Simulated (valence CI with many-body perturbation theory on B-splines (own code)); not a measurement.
## Bk³¹⁺: one-electron terms

Level of theory: relativistic CI+MBPT: six valence electrons over a frozen Dirac-Fock core [Kr] 4d10 4f14, radial functions for each j: 9 s, 9 p, 8 d, 6 f, 3 g, 1 h, with the one-electron correlation potential Σ1, the two-electron term Σ2, the three-electron term Σ3, Breit, model QED; selected CI, second order for the rest, scaled by the run's own slope (own B-spline code, finite nucleus).

The last digits are not significant, and no measured levels were compared; by estimate large intervals hold to a few tenths of a per cent, small ones and those within an open d or f shell to about a per cent. Among the levels kept, up to 320 cm⁻¹ of a level comes from second order outside the variational space, and about a tenth of that is noise between levels of different J, which matters for small intervals. The list stops below the first excitations out of the core.

These are the spectroscopic orbitals of the CI (the correlating ones are not listed), shaped by the core and the other valence electrons. h is the expectation value of the core's Dirac-Fock operator, without the valence repulsion; Σ1 is computed up to l = 3 at one energy for each symmetry, that of its lowest orbital but kept below the first core excitation, so for empty shells it is not the orbital's own correlation shift; Breit and QED include the response of the core.

| Orbital | h (hartree) | Σ1 (cm⁻¹) | Breit (cm⁻¹) | QED (cm⁻¹) | ⟨r⟩ (bohr) |
| --- | --- | --- | --- | --- | --- |
| 5s1/2 | -51.235 | -25299 | 10574 | 8451 | 0.5681 |
| 6s1/2 | -31.171 | -8403 | 4693 | 3773 | 0.9441 |
| 7s1/2 | -21.03 | -3963 | 2440 | 1998 | 1.417 |
| 8s1/2 | -15.163 | -2244 | 1460 | 1199 | 1.979 |
| 5p1/2 | -48.315 | -25167 | 16049 | 1141 | 0.5792 |
| 6p1/2 | -29.693 | -8400 | 7120 | 508 | 0.9709 |
| 7p1/2 | -20.19 | -4056 | 3759 | 275 | 1.455 |
| 8p1/2 | -14.64 | -2324 | 2277 | 167 | 2.030 |
| 5p3/2 | -44.41 | -19101 | 7543 | 1432 | 0.6346 |
| 6p3/2 | -27.822 | -6926 | 3496 | 666 | 1.040 |
| 7p3/2 | -19.138 | -3469 | 2209 | 369 | 1.538 |
| 8p3/2 | -13.988 | -2029 | 1358 | 227 | 2.128 |
| 5d3/2 | -39.873 | -16511 | 5687 | -318 | 0.6599 |
| 6d3/2 | -25.477 | -6361 | 2706 | -148 | 1.093 |
| 7d3/2 | -17.778 | -3348 | 1550 | -84.0 | 1.613 |
| 5d5/2 | -39.144 | -15251 | 3662 | -8.0 | 0.6747 |
| 6d5/2 | -25.113 | -5989 | 1746 | -1.7 | 1.111 |
| 7d5/2 | -17.568 | -3171 | 1026 | -0.3 | 1.634 |
| 5f5/2 | -33.596 | -12424 | 1594 | -282 | 0.7148 |
| 6f5/2 | -22.29 | -5407 | 859 | -146 | 1.183 |
| 5f7/2 | -33.404 | -11982 | 679 | -166 | 0.7205 |
| 6f7/2 | -22.189 | -5219 | 351 | -86.4 | 1.189 |
| 5g7/2 | -28.329 |  | 288 | -48.0 | 0.7507 |
| 5g9/2 | -28.31 |  | -59.7 | -22.5 | 0.7520 |

Among the shells of the start configuration 5s2 5p4, Σ1 is largest in size for 5s1/2, where it is 0.22 % of h.

Lowest root of each symmetry, sizes in configuration state functions:

```csv
J,Parity,Roots,Reference,Variational,Second order,Change by selected CI (cm⁻¹),Change by second order (cm⁻¹)
0,even,3,24,19835,817181,-15988,-23
1,even,2,46,45978,1970597,-14377,-47
2,even,3,65,44119,2918581,-14496,-45
0,odd,3,19,35001,887401,-24130,-29
1,odd,5,51,58324,2878921,-24303,-90
2,odd,5,66,54346,3842238,-24067,-201
3,odd,4,66,53284,4225982,-25076,-190
4,odd,2,56,52265,3780892,-24815,-126
```

Timing: the calculation behind this took 8.7 min of wall time on one thread of Intel Xeon at 2.3 GHz. The host was shared with other jobs.
